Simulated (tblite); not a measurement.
Compound: C₅H₆N₂O.
Z-matrix (Å and degrees, GFN2-xTB geometry), rows numbered from 1:
```
C 
N   1  1.2853
N   2  1.3488  1  106.83
C   3  1.2958  2  107.09  1    -0.00
C   4  1.4542  3  126.85  2   179.99
C   5  1.5089  4  119.28  3   145.45
C   6  1.4891  5   60.42  4   108.55
O   1  1.3457  2  112.51  3     0.01
H   1  1.0698  2  127.50  3  -179.99
H   5  1.0805  4  112.08  3    -0.09
H   6  1.0788  5  117.36  7   109.50
H   6  1.0795  5  117.49  7  -108.46
H   7  1.0787  5  117.36  6  -109.48
H   7  1.0794  5  117.51  6   108.45
```

Level: GFN2-xTB in tblite, geometry and Hessian alike; calculated harmonic values, unscaled, isolated species. This tight-binding method is rough: wavenumbers can miss measured ones by several per cent, in bad cases by 10 to 20. One conformer, not necessarily the lowest.

Harmonic wavenumbers (cm⁻¹): 63.0, 159.1, 165.1, 392.3, 406.9, 646.5, 654.9, 721.8, 802.1, 809.4, 868.7, 946.5, 951.2, 952.6, 994.2, 1039.6, 1064.4, 1072.5, 1072.6, 1083.6, 1124.3, 1151.6, 1176.5, 1229.5, 1285.2, 1355.6, 1427.6, 1474.5, 1506.5, 1568.2, 3089.9, 3094.8, 3096.1, 3102.5, 3121.2, 3198.3.

A = 6345, B = 1518, C = 1354 MHz; mass 110.048 u (most abundant isotopes); point group Cs, symmetry number 1.

Question: What is the zero-point energy?

Answer: ½Σν̃ = 23435 cm⁻¹ = 67.00 kcal/mol.

Question: What is S at 200 K and 1 bar for an ideal gas of classical rigid rotors and harmonic oscillators?

Answer: Translation 38.05, rotation 26.41, vibration 8.59: S = 73.0 cal/(mol K).

Question: And Cp and H(200 K) − H(0)?

Answer: Cp = 18.05 cal/(mol K), of which vibrations give 10.10 (their classical limit is 36 R = 71.5); H(200 K) − H(0) = 2.55 kcal/mol without the zero-point energy, 0.96 from vibrations.

Question: Which modes carry the vibrational entropy at 200 K?

Answer: 63.0 cm⁻¹: 3.58; 159.1 cm⁻¹: 1.82; 165.1 cm⁻¹: 1.76; 392.3 cm⁻¹: 0.48; 406.9 cm⁻¹: 0.44; 646.5 cm⁻¹: 0.11 cal/(mol K); the other 30 give 0.41 together.

Question: How do the functions run with temperature in this model?

Answer: 
| T (K) | S (cal/(mol K)) | Cp (cal/(mol K)) | H − H(0) (kcal/mol) | G − H(0) (kcal/mol) | ln q(vib) |
| --- | --- | --- | --- | --- | --- |
| 100 | 62.7 | 12.8 | 1.02 | -5.24 | 0.73 |
| 300 | 81.8 | 26.0 | 4.73 | -19.81 | 3.17 |
| 500 | 98.9 | 41.6 | 11.57 | -37.89 | 6.03 |
| 800 | 121.9 | 55.5 | 26.37 | -71.12 | 10.75 |
| 1000 | 134.9 | 61.1 | 38.07 | -96.82 | 13.85 |

q(vib) and H(0) count from the zero-point level.

Question: Blend soft modes into free rotors: weight 1/[1 + (100 cm⁻¹/ν̃)⁴] for the oscillator and the rest for a rotor with moment μB/(μ + B), μ = h/(8π²ν), B = 10⁻⁴⁴ kg m². What vibrational entropy results?

Answer: 8.07 cal/(mol K) in place of 8.59, which changes −T·S at 200 K by +0.10 kcal/mol.

Question: What must be added to the electronic energy to get the Gibbs energy at 200 K and 1 bar?

Answer: ZPE + [H(200 K) − H(0)] − T·S = 67.00 + 2.55 − 14.61 = 54.94 kcal/mol.

Hindered rotation and anharmonicity are outside this model. Other conformers, if any are populated, would add a mixing term that is left out.
